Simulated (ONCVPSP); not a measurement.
# Building the ONCV potential for Th (PBE, scalar-relativistic).

Th (Z = 90), optimised norm-conserving Vanderbilt (ONCV), made with ONCVPSP 4.0.1 (PBE, scalar-relativistic). Core [Xe] 4f14 5d10, reference 6s2 6p6 6d2 7s1.5 (charge +0.5). Waves: 6s+7s: rc 2.20 bohr, ncon 4, nbas 7, qcut 4.2 1/bohr, 3 projectors, debl 2.2 Ha; 6p: rc 2.85 bohr, ncon 3, nbas 7, qcut 6.1 1/bohr, 2 projectors, debl 1.9 Ha; 6d: rc 2.85 bohr, ncon 4, nbas 8, qcut 3.8 1/bohr, 2 projectors, debl 3.4 Ha; f scattering state at 0.02 Ha: rc 2.30 bohr, ncon 3, nbas 7, qcut 5.4 1/bohr, 3 projectors, debl 4 Ha. Local part: polynomial inside 1.60 bohr (lpopt 3, dvloc0 6 Ha). Core correction: Teter function, fcfact 2.5, rcfact 1.45.

In the f channel the program set the typed energies aside and used -0.245, 3.755, 7.755 Ha.

Poles of the logarithmic derivatives, all-electron (AE) and pseudo (PS). Narrow ghost or core levels that the grid stepped over were put in at their known energies. s: poles at -1.4, 4.5 (AE) and -2.7, -1.4, 4.6 (PS) Ha. p: poles at -0.8, 2.5 (AE) and -0.8, 2.5 (PS) Ha. d: poles at 0.4, 3.9 (AE) and 0.4, 3.9 (PS) Ha. f: poles at 0.0, 3.7 (AE) and 0.0, 3.7 (PS) Ha. Test radii: s 2.23, p 2.89, d 2.89, f 2.34 bohr.

- Cutoffs needed: 10 Ha and 24 Ha (the cutoffs (Ha) at which the residual kinetic energy of the hardest occupied pseudo-wave falls to 1 and 0.1 mHa per electron) The cutoffs count occupied waves only; projector 2 of the f channel, the hardest unoccupied one, needs 70 Ha at the loose tolerance.
- Ghost test: ghosts flagged at negative energy: s at -73.7 eV; no localised positive-energy state flagged; a true bound ghost makes a file unfit for plane-wave use
- Largest excitation error: -12 meV (all-electron minus pseudo) for 6s2 6p6 6d2 7s0, out of 4 test configurations
- rms error of d²Exc/dni dnj: 3.79 mHa without and 0.43 mHa with the model core

Cost: the ONCVPSP run behind this needed 7.7 s (wall time) on one thread (processor not recorded).
